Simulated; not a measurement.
Reactions of `[OH][AlH2]`.

Computed with an electronic-structure code on PBE0-D4/def2-TZVP structures; ΔE is electronic, products minus reactants. CBS: MP2 limit from def2 TZ/QZ plus the TZ coupled-cluster correction, frozen cores. Small cases extrapolate CCSD(T) itself. Open shells (•) are unrestricted, without spin–orbit coupling. Spin–orbit coupling would lower the free atoms: a little for Al, O. Each species was taken in one conformer, which may not be the lowest.

Problem. Order these by ΔE at CCSD(T)/CBS, lowest first. (Best estimate.)
A. `[OH][AlH2]` + `C#COC[SiH3]` → `C#CO[CH2][AlH][OH]` + SiH₄
B. `[OH][AlH2]` + `NC(O)=S` → `NC(=S)[O][AlH2]` + H₂O
C. `[OH][AlH2]` + `[CH3]`• → `[O][AlH2]`• + CH₄
D. `[OH][AlH2]` + `CCO` → `CC[O][AlH2]` + H₂O
E. `[OH][AlH2]` → Al• + 3 H• + O•
F. `[OH][AlH2]` + `NC(F)([SiH3])S` → `[OH][AlH][SH]` + `NC(F)[SiH3]`
G. `[OH][AlH2]` + `NCS` → `NC[S][AlH2]` + H₂O
H. `[OH][AlH2]` + `CO[Si](C)(O)F` → `C[Si](O)(F)[AlH][OH]` + CH₃OH

Solution. F (-162.3 kJ/mol), A (-35.3 kJ/mol), D (-0.6 kJ/mol), G (+21.3 kJ/mol), B (+29.4 kJ/mol), C (+64.0 kJ/mol), H (+139.2 kJ/mol), E (+1539.2 kJ/mol).

Largest T1 diagnostic: 0.018, for `[O][AlH2]`•.

Extrapolated directly: `[OH][AlH2]` → Al• + 3 H• + O•; `[OH][AlH2]` + `[CH3]`• → `[O][AlH2]`• + CH₄.

Wall-clock times of runs on species here: PBE0-D4/def2-TZVP vibrational analysis (17 runs), 0.8 s to 3.3 min each. They ran on 2 to 4 threads of various Arm Neoverse and Intel Xeon processors (where recorded). Some shared hosts; development build.
